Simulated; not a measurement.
Reactions of C2H3BBrF (`BC(Br)=CF`).

Computed with an electronic-structure code on PBE0-D4/def2-TZVP structures; ΔE is electronic, products minus reactants. CCSD(T)/CBS adds triple-zeta CCSD(T) − MP2 to the extrapolated MP2 energy (def2 sets, frozen cores). This one scheme is used for every species, atoms too. For atomizations the MP2-based limit and the directly extrapolated one differ by several kJ/mol either way, and by 10 to 25 for some Ge, Se and Sn compounds, so smaller differences from it don't rank the levels. Double bonds are as drawn, so ΔE can hold a change between cis and trans. DFT in def2-TZVPP. B3LYP here is the variant with VWN-RPA as its local correlation; programs differ in this. No spin–orbit coupling; open shells (•) take unrestricted orbitals. Spin–orbit coupling would lower the free atoms: a little for B, C, F; clearly for Br. For Br, Ge outer-core shells are correlated without core-valence functions, so the limit isn't a true one: a few kJ/mol of doubt a bond, and 10 to 20 or more in all where bonds break to atoms. Scalar relativity is left out up to krypton. Each species was taken in one conformer, which may not be the lowest. Close contacts that the SMILES don't draw, and that count in the energies: H···Al 1.99 Å in `B[NH][AlH][Cl]`.

```csv
reaction,B3LYP-D4 (kJ/mol),B2PLYP (kJ/mol),PBE0-D4 (kJ/mol)
`B/C(Br)=C\F` + CH₄ → `B/C(C)=C/F` + HBr,-27,-28,-31
`B/C(Br)=C\F` + H₂ → `F/C=C/Br` + BH₃,26,21,28
`B/C(Br)=C\F` + H₂ → `BC(=C)Br` + H–F,-89,-95,-91
`B/C(Br)=C\F` → B• + Br• + 2 C• + F• + 3 H•,3001,2971,3034
`B/C(Br)=C\F` + `OB1CO1` → `BOB1CO1` + `F/C=C/Br`,-81,-83,-73
`B/C(Br)=C\F` + H₂O → `B/C(Br)=C/O` + H–F,-63,-63,-69
`B/C(Br)=C\F` + `[NH2][AlH][Cl]` → `B[NH][AlH][Cl]` + `F/C=C/Br`,-79,-81,-88
`B/C(Br)=C\F` + `O[CH2][GeH3]` → `BO[CH2][GeH3]` + `F/C=C/Br`,-117,-118,-110
`B/C(Br)=C\F` + HCl → `F/C=C(/Cl)Br` + BH₃,118,119,119
`B/C(Br)=C\F` + `C#CS` → `BSC#C` + `F/C=C/Br`,-12,-19,-40
```

(1) Give the CCSD(T)/CBS values in the same order. (Best estimate.)

Largest T1 diagnostic: 0.015, for `BOB1CO1`.

Results:

(1) The calculation gave: -31, 23, -106, 2985, -82, -64, -86, -115, 118, -26 kJ/mol.

Wall times of runs on species here (2 to 11 atoms): PBE0-D4/def2-TZVPP single point (21 runs), 0.05 to 4 s each; B3LYP-D4/def2-TZVPP single point (21 runs), 0.1 to 6.5 s each; PBE0-D4/def2-TZVP relaxation (21 runs), 0.15 s to 3.1 min each; CCSD(T)/def2-TZVPP single point (21 runs), 0.1 s to 2.9 min each; PBE0-D4/def2-TZVP vibrational analysis (19 runs), 0.15 s to 2.5 min each. They ran on 2 to 4 threads of various AMD EPYC, Arm Neoverse and Intel Xeon processors (where recorded). Some hosts were shared with other jobs. The program was a development build.
